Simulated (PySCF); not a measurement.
**Computed properties of C2H5N3Si, SMILES C1C=N[SiH](N=1)N**

C2H5N3Si, SMILES C1C=N[SiH](N)N=1. Geometry: B3LYP-D3(BJ)/def2-SVP. The structure was generated by enumeration, and PubChem lists no compound with its InChIKey, so it may never have been made. Other conformers were not sampled. All values are computed for the isolated molecule unless a solvent is named; none is compared with measurement here.

**Structure.** All 27 harmonic modes at B3LYP-D3(BJ)/def2-SVP (PySCF) are real, so it is a minimum. With heavy atoms numbered as in [NH2:1][SiH:2]1[N:3]=[CH:4][CH:5]=[N:6]1, the shortest bond between them is C5–N6 at 1.274 Å and the longest Si2–N6 at 1.809 Å.

**Vibrations.** The strongest infrared lines (harmonic, unscaled, degenerate partners summed) lie at 947 cm⁻¹ (272 km/mol, H 40 %, Si 36 %, N 21 %), 342 cm⁻¹ (149 km/mol, H 58 %, N 37 %), 915 cm⁻¹ (116 km/mol, C 42 %, N 37 %, H 16 %). The softest mode is at 117 cm⁻¹ and the zero-point energy is 48.3 kcal/mol.

**Electronic structure.** HF/def2-TZVP (PySCF) places the frontier levels at -10.90 and 1.68 eV, a gap of 12.58 eV, and gives a dipole moment of 1.37 D and a mean polarisability of 58.6 bohr³. PBE/def2-TZVP (PySCF) at the same geometry gives -5.97 and -3.21 eV, so its gap is 9.82 eV narrower. An orbital gap is neither the optical nor the fundamental gap.

**Excitations.** TDDFT-B3LYP/def2-SVPD (PySCF) has S1 at 3.41 eV (364 nm, f = 0.000, dark); the most intense of the 10 singlets computed lies at 6.55 eV (f = 0.07). T1 (TDA) is at 2.90 eV. TDDFT-PBE/def2-SVPD (PySCF) puts S1 at 2.95 eV. With B3LYP no vertical singlet excitation falls in the visible range (under 3.1 eV), whereas the PBE S1 does.

**NMR.** GIAO shifts at B3LYP/pcSseg-1 (PySCF) (non-relativistic, atoms alike by connectivity averaged): ¹³C at 177.1 ppm against TMS; ¹H from 1.2 to 8.5 ppm against TMS; ²⁹Si at 3.3 ppm against TMS.

**Solvation.** SMD-PBE0/6-31G* (PySCF) gives -7.9 kcal/mol in water, -6.6 kcal/mol in chloroform, -8.7 kcal/mol in acetonitrile (1 M in both phases, gas-phase geometry); of these solvents acetonitrile holds the molecule best.
